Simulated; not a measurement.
`[F][Zn][GeH]1[CH2][SiH2]1` + CH₃SH → `C[S][Zn][F]` + `[CH2]1[SiH2][GeH2]1` at 500 K and 1 bar (cleavage of the Zn–Ge bond).

Program: an electronic-structure code. Geometries: PBE0-D4/def2-TZVP. ΔE: electronic, gas phase. CCSD(T)/CBS adds triple-zeta CCSD(T) − MP2 to the extrapolated MP2 energy (def2 sets, frozen cores). This one scheme is used for every species. For Ge outer-core shells are correlated without core-valence functions, which leaves a few kJ/mol of doubt a bond. Scalar relativity is left out up to krypton. One conformer a species, not always the lowest.

```csv
species,CCSD(T)/CBS energy (Eh),H − E (kJ/mol),S (J/(mol·K))
`[F][Zn][GeH]1[CH2][SiH2]1`,-4284.44560,193.4,467.0
CH₃SH,-438.22835,145.1,283.7
`C[S][Zn][F]`,-2315.86770,145.0,384.8
`[CH2]1[SiH2][GeH2]1`,-2406.80649,190.6,363.2
```

H − E and S are ideal-gas, rigid-rotor, harmonic terms from PBE0-D4/def2-TZVP, for one conformer and one mirror image of each species. 1 Eh = 2625.50 kJ/mol, R = 8.31446 J/(mol·K).

**Question.** By hand: ΔE, ΔH, ΔS and ΔG.

**Answer.** ΔE = (-2315.86770) + (-2406.80649) − (-4284.44560) − (-438.22835) = -0.00024 Eh = -0.6 kJ/mol. Δ(H − E) = 145.0 + 190.6 − 193.4 − 145.1 = -2.9, so ΔH = -3.5 kJ/mol. ΔS = 384.8 + 363.2 − 467.0 − 283.7 = -2.7 J/(mol·K). ΔG = -3.5 − 500 × (-2.7)/1000 = -2.1 kJ/mol.

**Question.** By hand: the equilibrium constant, and the temperature at which ΔG would vanish if ΔH and ΔS stayed fixed.

**Answer.** log₁₀ K = −ΔG/(RT ln 10) = 0.2. ΔG = 0 at ΔH/ΔS = 1296 K, though so small a ΔH makes that figure unsure.

TΔS isn't small against ΔH here. The sign of ΔG lies within the doubt. A doubt of 5 kJ/mol in ΔE shifts log₁₀ K by 0.5 here. Other conformers and mirror images would add mixing entropy, several J/(mol·K) or more a flexible species. Modes under 60 cm⁻¹, often nearly free rotors, make the harmonic entropy too high. These are equilibria of isolated gas molecules and say nothing of rates. Largest T1 diagnostic: 0.015 (customary marks: 0.02 for closed shells, 0.045 for open ones).

Wall times of runs on species here (6 to 10 atoms): PBE0-D4/def2-TZVP relaxation (4 runs), 2.7 to 47 s each on 2 to 4 threads, plus one NVIDIA H100 GPU for one of the runs; PBE0-D4/def2-TZVP vibrational analysis (4 runs), 7.5 s to 2 min each on 2 to 4 threads, plus one NVIDIA H100 GPU for one of the runs. They ran on various AMD EPYC, Arm Neoverse and Intel Xeon processors (where recorded). Some hosts and some GPUs were shared, and the program was a development build.
